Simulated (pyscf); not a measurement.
Structures and frequencies: ωB97X-D3(BJ)/def2-SVP in PySCF.

**Question.** Estimate the classical barrier height and the reaction energy of :HSi–SiH₂–SiH₃ [singlet] -> H₂Si=SiH–SiH₃ at PBE0-D3(BJ)/def2-TZVP. The step runs on the singlet surface, breaks H–Si and forms H–Si; take the reactant's lowest minimum found as zero.

**Answer.** ΔE‡ = 67.1 kJ/mol, ΔE = +2.1 kJ/mol. CCSD(T)/def2-TZVPP + ΔMP2(QZVPP) gives 63.8 kJ/mol and -11.6 kJ/mol. Zero-point energy shifts the barrier by -8.6 kJ/mol. It is a hydrogen shift, with an imaginary mode of 574i cm⁻¹. On the reactant side the descent ends in a point of other shape or electronic state (no frequency run), 39.3 kJ/mol over the lowest minimum found and 34.3 kJ/mol under the saddle at ωB97X-D3(BJ)/def2-TZVP. At ωB97X-D3(BJ)/def2-TZVP the barrier from the zero used here is 73.5 kJ/mol. :HSi–SiH₂–SiH₃ [singlet] is closed by a dative Si–Si, H–Si contact. :HSi–SiH₂–SiH₃ [singlet] lies 41.5 kJ/mol over its isomer cyclic H₆Si₃ (SMILES [SiH2]1[SiH2][SiH2]1) (electronic energy, ωB97M-D3(BJ)/def2-TZVP). H₂Si=SiH–SiH₃ lies 45.7 kJ/mol over its isomer cyclic H₆Si₃ (SMILES [SiH2]1[SiH2][SiH2]1) (electronic energy, ωB97M-D3(BJ)/def2-TZVP). This is the saddle that the search found; another between the same sides may lie lower. The CCSD(T) − MP2 part came from the unnamed code, without density fitting, on the same reference.
